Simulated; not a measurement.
`CB([SiH3])BS` + H₂O → `CB(O)[SiH3]` + `BS`  (formal hydrolysis of a B–B bond)

Program: an electronic-structure code. Geometries: PBE0-D4/def2-TZVP. ΔE: electronic, gas phase. CCSD(T)/CBS is the MP2 limit (def2-TZVPP, def2-QZVPP) plus CCSD(T) − MP2 in def2-TZVPP, frozen cores. This one scheme is used for every species. DFT in def2-TZVPP. One conformer a species, not always the lowest.

```
        level  ΔE (kJ/mol)
       PBE-D4       -131.5
HF/def2-QZVPP       -159.1
```

(1) What does CCSD(T)/CBS give? (Best estimate.)

Largest T1 diagnostic among the species: 0.015.

Answers

(1) Computed: -138.1 kJ/mol. The listed levels differ from it by 6.6, -21.0 kJ/mol.

In def2-TZVPP, CCSD(T) changes the Hartree–Fock value by +15.6 kJ/mol (the triples alone add +1.2 kJ/mol) and MP2 changes it by +14.7 kJ/mol. The D4 term adds +8.8 kJ/mol with B3LYP and +5.3 kJ/mol with PBE0; it sums over pairs of atoms, weighted by their polarisabilities, and B3LYP, whose exchange is more repulsive, gets the larger term.

B3LYP here is the variant with VWN-RPA as its local correlation; programs differ in this.

CCSD(T)/CBS has its own doubt, a few kJ/mol and more with outer-core shells, so smaller differences from it don't rank the levels.

Wall times of runs on species here (3 to 13 atoms): PBE-D4/def2-TZVPP single point (4 runs), 0.25 to 3.7 s each; CCSD(T)/def2-TZVPP single point (4 runs), 0.3 s to 4.9 min each. They ran on 2 to 4 threads of various AMD EPYC, Arm Neoverse and Intel Xeon processors (where recorded). Some hosts were shared with other jobs. The program was a development build.
